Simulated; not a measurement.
Geometry (Å), basis def2-TZVPD:
```xyz
2

C      0.00000     0.00000    -1.56302
Br     0.00000     0.00000     0.26795
```

Output of a run of the program:

```
WARN dft: RAYON_NUM_THREADS=1 ignored (pool sized by the plan → 1); use --threads N
Functional definition: wB97X
integrals: 0.03 GiB planned
623 factors; their error is unknown
integrals: 0.06 GiB planned
123 factors; integrals over basis functions are off by at most 8.5e-5 eV
mean field: 0.46 GiB planned
mean field evaluation 1: about -71077.8296 eV, gradient 2.3e1 eV
mean field evaluation 2: about -71078.9780 eV, gradient 2.1e1 eV
mean field evaluation 4: about -71080.3592 eV, gradient 1.1e0 eV
mean field evaluation 8: about -71080.3882 eV, gradient 4.4e-2 eV
mean field evaluation 16: about -71080.5907 eV, gradient 2.7e-4 eV
mean field -71080.59074791 eV, -2612.1635298307 hartree, gradient 2.7e-5 eV, S^2 2.016487; 0 other end points of the search recorded, 0 dependent functions left out
reference -71080.59071478 eV, -2612.1635286131 hartree; 22, 20 occupied and 72, 74 virtual orbitals, 623 factors
Total energy: -71080.59071478 eV, -2612.1635286131 hartree
```

**Question.** Write an input that produces this run.

**Answer.** This is not unique; one that fits is 
Input:
```yaml
crystal:
  periodic: [false, false, false]
  atoms:
    - {symbol: C, position_ang: [-0.00000000, -0.00000000, -1.56301822]}
    - {symbol: Br, position_ang: [0.00000000, 0.00000000, 0.26794598]}
basis:
  gaussian:
    orbitals: def2-TZVPD
hamiltonian:
  xc: {name: wB97X}
total_charge: -1
magnetization: {spin_polarized: true, initial_magnetization: 2}
```
